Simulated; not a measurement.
Reactions of `[Cl][Al]([Cl])[I]`.

Program: an electronic-structure code. Geometries: PBE0-D4/def2-TZVP. ΔE: electronic, gas phase. CCSD(T)/CBS adds triple-zeta CCSD(T) − MP2 to the extrapolated MP2 energy (def2 sets, frozen cores). This one scheme is used for every species, atoms too. DFT in def2-TZVPP. B3LYP here is the variant with VWN-RPA as its local correlation; programs differ in this. Open shells (•) are unrestricted, without spin–orbit coupling. Spin–orbit coupling would lower the free atoms: a little for Al, Cl; strongly for I. Elements past krypton have def2 core potentials. For I outer-core shells are correlated without core-valence functions, so the limit isn't a true one: a few kJ/mol of doubt a bond, and 10 to 20 or more in all where bonds break to atoms. Each species was taken in one conformer, which may not be the lowest.

```
                                                    reaction  B3LYP-D4 (kcal/mol)
      `[Cl][Al]([Cl])[I]` + `BO` → `B[O][Al]([Cl])[Cl]` + HI                  2.7
`[Cl][Al]([Cl])[I]` + `N=C=O` → `O=C=[N][Al]([Cl])[Cl]` + HI                  0.6
  `[Cl][Al]([Cl])[I]` + CH₃NH₂ → `N[CH2][Al]([Cl])[I]` + HCl                 39.3
      `[Cl][Al]([Cl])[I]` + NH₃ → `[NH2][Al]([Cl])[Cl]` + HI                 10.8
                      `[Cl][Al]([Cl])[I]` → Al• + 2 Cl• + I•                271.2
       `[Cl][Al]([Cl])[I]` + H₂O → `[OH][Al]([Cl])[Cl]` + HI                  1.4
   `[Cl][Al]([Cl])[I]` + CH₃NH₂ → `C[NH][Al]([Cl])[Cl]` + HI                 10.5
                  `[Cl][Al]([Cl])[I]` → `[Cl][Al][Cl]`• + I•                 83.2
        `[Cl][Al]([Cl])[I]` + H–F → `[F][Al]([Cl])[Cl]` + HI                 -8.5
      `[Cl][Al]([Cl])[I]` + CH₄ → `[CH3][Al]([Cl])[I]` + HCl                 36.5
```

Give the CCSD(T)/CBS values in the same order. (Estimate.)

Computed: 4.9, 2.5, 40.6, 12.8, 284.3, 4.0, 12.5, 91.1, -6.0, 36.3 kcal/mol.

Largest T1 diagnostic: 0.018, for Al•.

Wall-clock times of runs on species here (2 to 9 atoms): PBE0-D4/def2-TZVPP single point (19 runs), 0.15 to 4.6 s each; B3LYP-D4/def2-TZVPP single point (19 runs), 0.25 to 7 s each; CCSD(T)/def2-TZVPP single point (19 runs), 0.25 s to 1.8 min each; PBE0-D4/def2-TZVP relaxation (19 runs), 0.65 to 31 s each; PBE0-D4/def2-TZVP vibrational analysis (19 runs), 0.8 s to 2.4 min each. They ran on 2 to 4 threads of various AMD EPYC, Arm Neoverse and Intel Xeon processors (where recorded). Some hosts were shared, and the program was a development build.
